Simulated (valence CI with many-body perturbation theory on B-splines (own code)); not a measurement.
# E1 transitions of Hs4+

Calculated by valence CI with perturbative core correlation (CI+MBPT): four valence electrons over a frozen Dirac-Fock core [Rn] 5f14, a basis of 7 s, 7 p, 8 d, 6 f, 4 g, 1 h functions for each j, with the one-electron correlation potential Σ1 (screened to all orders), the two-electron term Σ2, the three-electron term Σ3, Breit, model QED; selected single and double excitations, second order for the rest (own B-spline code, finite nucleus).

No measured levels were compared; by estimate terms of the open shell hold to 2 to 4 % of their energy, and close levels can change places; different configurations can be misplaced against each other by 1,000 to 8,000 cm⁻¹. Among the levels kept, up to 330 cm⁻¹ of a level comes from second order outside the variational space, and about a tenth of that is noise between levels of different J, which matters for small intervals.

Lines 1 to 50 of 573 in falling wavelength, among levels below 24.251 eV, chosen from the strongest by gf and those to the six lowest levels. Wavelengths and rates use the calculated energies, so an error of 2000 cm⁻¹ moves a line at 1914 Å by 3.8 % and its rate by three times that or more. Electric multipoles are in the length gauge, E1 and E2 with the static RPA response of the core. Weak lines are less certain than strong ones. Lines between different terms over intervals too small for the method are left out, as are lines whose strength nearly cancels. Where a level lies close to another of its J and parity, the split of strength between their lines is uncertain. The highest levels of a list are the least certain.

Levels are named by their leading jj configuration (3d3/2^4 stands for four electrons in 3d with j = 3/2), which in mixed levels can hold well under half, so a name can repeat and another be missing. Letters in brackets count levels of one name in rising energy.

| λ vac (Å) | Upper | Lower | A (s⁻¹) | log gf | Branch % |
| --- | --- | --- | --- | --- | --- |
| 1914 | (6d3/2 6d5/2 7s 7p1/2) J=4 [b] | (6d3/2 6d5/2^2 7s) J=3 [d] | 3.96e+07 | -0.71 | 2.7 |
| 1835 | (6d3/2 6d5/2 7s 7p1/2) J=4 [a] | (6d3/2 6d5/2 7s^2) J=3 | 4.61e+07 | -0.68 | 4.7 |
| 1723 | (6d3/2^2 6d5/2 7p1/2) J=5 | (6d3/2^2 6d5/2 7s) J=4 [b] | 6.39e+07 | -0.50 | 7.2 |
| 1721 | (6d3/2 6d5/2 7s 7p1/2) J=5 | (6d5/2^3 7s) J=4 | 5.88e+07 | -0.54 | 5.0 |
| 1711 | (6d3/2^2 6d5/2 7p1/2) J=4 [a] | (6d3/2^2 6d5/2 7s) J=3 [b] | 1.04e+08 | -0.39 | 10.2 |
| 1684 | (6d3/2 6d5/2^2 7p1/2) J=4 [a] | (6d3/2 6d5/2^2 7s) J=3 [a] | 5.25e+07 | -0.70 | 3.5 |
| 1672 | (6d5/2^2 7s 7p1/2) J=3 | (6d5/2^2 7s^2) J=2 | 8.57e+07 | -0.60 | 2.3 |
| 1639 | (6d5/2^3 7p1/2) J=5 | (6d3/2 6d5/2 7s^2) J=4 | 5.51e+07 | -0.61 | 1.4 |
| 1628 | (6d3/2 6d5/2^2 7p1/2) J=5 [a] | (6d3/2 6d5/2^2 7s) J=4 [c] | 1.52e+08 | -0.18 | 10.1 |
| 1612 | (6d3/2^2 6d5/2 7p1/2) J=5 | (6d3/2 6d5/2^3) J=4 [a] | 8.22e+07 | -0.45 | 9.3 |
| 1593 | (6d3/2 6d5/2^2 7p3/2) J=5 [b] | (6d5/2^2 7s^2) J=4 | 7.18e+07 | -0.52 | 2.1 |
| 1590 | (6d3/2 6d5/2^2 7p1/2) J=2 [b] | (6d3/2 6d5/2^2 7s) J=3 [b] | 1.20e+08 | -0.64 | 6.2 |
| 1589 | (6d3/2^2 6d5/2 7p1/2) J=3 [b] | (6d3/2^2 6d5/2 7s) J=3 [b] | 9.27e+07 | -0.61 | 5.3 |
| 1575 | (6d3/2 6d5/2^2 7p1/2) J=4 [b] | (6d3/2 6d5/2^2 7s) J=4 [c] | 8.68e+07 | -0.54 | 3.5 |
| 1554 | (6d3/2 6d5/2^2 7p1/2) J=6 | (6d3/2 6d5/2^2 7s) J=5 [b] | 2.35e+08 | 0.04 | 14.3 |
| 1550 | (6d3/2^3 7p1/2) J=2 | (6d3/2^3 7s) J=2 | 1.71e+08 | -0.51 | 32.2 |
| 1537 | (6d3/2 6d5/2^2 7p1/2) J=4 [a] | (6d3/2 6d5/2^3) J=3 [c] | 6.39e+07 | -0.69 | 4.2 |
| 1527 | (6d3/2^2 6d5/2 7p3/2) J=5 [a] | (6d5/2^3 7s) J=4 | 7.65e+07 | -0.53 | 2.3 |
| 1514 | (6d3/2 6d5/2^2 7p1/2) J=3 [b] | (6d3/2 6d5/2^2 7s) J=3 [b] | 1.03e+08 | -0.61 | 3.8 |
| 1514 | (6d3/2 6d5/2 7s 7p1/2) J=4 [a] | (6d3/2 6d5/2^2 7s) J=3 [b] | 6.06e+07 | -0.73 | 6.2 |
| 1510 | (6d3/2 6d5/2^2 7p1/2) J=3 [c] | (6d3/2 6d5/2^2 7s) J=3 [c] | 1.05e+08 | -0.60 | 4.4 |
| 1505 | (6d3/2 6d5/2^2 7p1/2) J=5 [b] | (6d3/2 6d5/2^2 7s) J=5 [b] | 1.65e+08 | -0.21 | 7.1 |
| 1488 | (6d3/2 6d5/2 7s 7p1/2) J=4 [c] | (6d5/2^3 7s) J=5 | 7.01e+07 | -0.68 | 2.5 |
| 1482 | (6d3/2^3 7p1/2) J=2 | (6d3/2^3 7s) J=1 | 3.17e+08 | -0.28 | 59.9 |
| 1481 | (6d3/2 6d5/2^2 7p1/2) J=4 [a] | (6d3/2 6d5/2^2 7s) J=5 [a] | 6.26e+07 | -0.73 | 4.1 |
| 1471 | (6d3/2^2 6d5/2 7p1/2) J=5 | (6d3/2^2 6d5/2^2) J=4 [c] | 6.24e+07 | -0.65 | 7.0 |
| 1463 | (6d3/2 6d5/2^2 7p1/2) J=3 [a] | (6d3/2 6d5/2^2 7s) J=4 [a] | 1.57e+08 | -0.45 | 9.3 |
| 1462 | (6d5/2^2 7s 7p1/2) J=4 [b] | (6d5/2^2 7s^2) J=4 | 1.38e+08 | -0.40 | 5.4 |
| 1450 | (6d3/2^2 6d5/2 7p3/2) J=4 [a] | (6d5/2^3 7s) J=5 | 7.56e+07 | -0.67 | 1.6 |
| 1447 | (6d3/2 6d5/2^2 7p1/2) J=4 [a] | (6d3/2 6d5/2^2 7s) J=4 [a] | 9.30e+07 | -0.58 | 6.1 |
| 1447 | (6d3/2^2 6d5/2 7p1/2) J=4 [a] | (6d3/2^2 6d5/2 7s) J=4 [a] | 1.85e+08 | -0.28 | 18.1 |
| 1441 | (6d3/2^2 6d5/2 7p1/2) J=5 | (6d3/2^2 6d5/2 7s) J=5 | 2.40e+08 | -0.08 | 27.1 |
| 1434 | (6d3/2^2 6d5/2 7p1/2) J=2 [a] | (6d3/2^2 6d5/2 7s) J=2 [a] | 1.40e+08 | -0.66 | 12.5 |
| 1433 | (6d3/2^2 6d5/2 7p1/2) J=3 [a] | (6d3/2^2 6d5/2 7s) J=2 [a] | 9.49e+07 | -0.69 | 10.2 |
| 1423 | (6d3/2 6d5/2^2 7p1/2) J=6 | (6d3/2 6d5/2^2 7s) J=6 | 3.24e+08 | 0.11 | 19.7 |
| 1414 | (6d3/2^2 6d5/2 7p1/2) J=2 [a] | (6d3/2^2 6d5/2 7s) J=3 [a] | 2.54e+08 | -0.42 | 22.7 |
| 1413 | (6d3/2^2 6d5/2 7p1/2) J=3 [a] | (6d3/2^2 6d5/2 7s) J=3 [a] | 2.46e+08 | -0.29 | 26.3 |
| 1406 | (6d3/2^2 6d5/2 7p1/2) J=2 [c] | (6d3/2^2 6d5/2 7s) J=3 [c] | 3.25e+08 | -0.32 | 16.5 |
| 1405 | (6d5/2^3 7p1/2) J=4 | (6d5/2^3 7s) J=5 | 1.78e+08 | -0.32 | 7.1 |
| 1400 | (6d3/2 6d5/2^2 7p1/2) J=5 [a] | (6d3/2 6d5/2^2 7s) J=5 [a] | 2.51e+08 | -0.09 | 16.7 |
| 1394 | (6d3/2^3 7p1/2) J=1 | (6d3/2^3 7s) J=2 | 4.32e+08 | -0.42 | 24.4 |
| 1382 | (6d3/2 6d5/2^2 7p1/2) J=5 [b] | (6d3/2 6d5/2^2 7s) J=6 | 3.76e+08 | 0.07 | 16.1 |
| 1362 | (6d3/2 6d5/2^2 7p1/2) J=3 [a] | (6d3/2^2 6d5/2 7s) J=3 [c] | 9.54e+07 | -0.73 | 5.7 |
| 1361 | (6d3/2 6d5/2^2 7p1/2) J=4 [b] | (6d3/2 6d5/2^2 7s) J=5 [a] | 2.76e+08 | -0.16 | 11.1 |
| 1358 | (6d3/2^2 6d5/2 7p1/2) J=3 [b] | (6d3/2^2 6d5/2 7s) J=4 [a] | 3.59e+08 | -0.16 | 20.6 |
| 1356 | (6d3/2^2 6d5/2 7p3/2) J=5 [a] | (6d5/2^3 7s) J=5 | 1.18e+08 | -0.45 | 3.5 |
| 1353 | (6d3/2^2 6d5/2 7p1/2) J=4 [a] | (6d3/2^2 6d5/2^2) J=4 [b] | 9.11e+07 | -0.65 | 8.9 |
| 1347 | (6d3/2 6d5/2^2 7p1/2) J=4 [a] | (6d3/2^2 6d5/2 7s) J=4 [b] | 1.18e+08 | -0.54 | 7.8 |
| 1339 | (6d3/2^3 7p1/2) J=1 | (6d3/2^3 7s) J=1 | 8.22e+07 | -1.18 | 4.6 |
| 1338 | (6d3/2 6d5/2 7s 7p1/2) J=5 | (6d3/2 6d5/2^2 7s) J=5 [b] | 6.14e+07 | -0.74 | 5.2 |

How does gf follow from A for the line at 1723 Å?

gf = 1.4992 × (2J+1)_upper × A / σ², with σ = 58042 cm⁻¹ and 2J+1 = 11: gf = 0.313.

Run time: the calculation behind this took 12 min on one thread of Arm Neoverse N1. The host was shared with other jobs, which can slow a run.
